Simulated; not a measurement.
Values are calculated unless marked as measured or tabulated.
All-electron atom: Al3+ in [Ne] (the NIST ground configuration).

Level of theory: Dirac Kohn-Sham, PBEsol, spin-unpolarised, spherical densities, point nucleus (a radial shooting solver on a logarithmic mesh with Libxc functionals).

Energy parts (Ry):
| part | energy |
|---|---|
| total | -480.49228 |
| kinetic | 481.52607 |
| electron-nucleus | -1124.90100 |
| Hartree | 197.34014 |
| exchange-correlation | -34.45749 |

Orbitals (lengths in bohr, moments of r in powers of bohr):
orbital,occ.,eigenvalue (Ry),<r>,<r^4>,<r^2>,small-component weight
1s1/2,2,-113.4276,0.1203,0.0009874,0.01951,2.11e-03
2s1/2,2,-10.45625,0.6238,0.4034,0.4657,2.88e-04
2p1/2,2,-7.66291,0.5960,0.4526,0.4496,2.67e-04
2p3/2,4,-7.63011,0.5982,0.4584,0.4527,2.66e-04

The highest occupied level is 2p3/2 at -103.81 eV. The density falls to 0.001 e/bohr^3 at r = 1.98 bohr. For comparison, the ionisation energy in NIST's Atomic Spectra Database is 119.99 eV (measured). In exact Kohn-Sham theory the highest level is minus the ionisation energy, but local and semilocal functionals leave it too shallow, through self-interaction and a potential that decays too fast; potentials with the right tail come closer.

Timing: the calculation behind this took 0.06 s on one thread (processor not recorded).
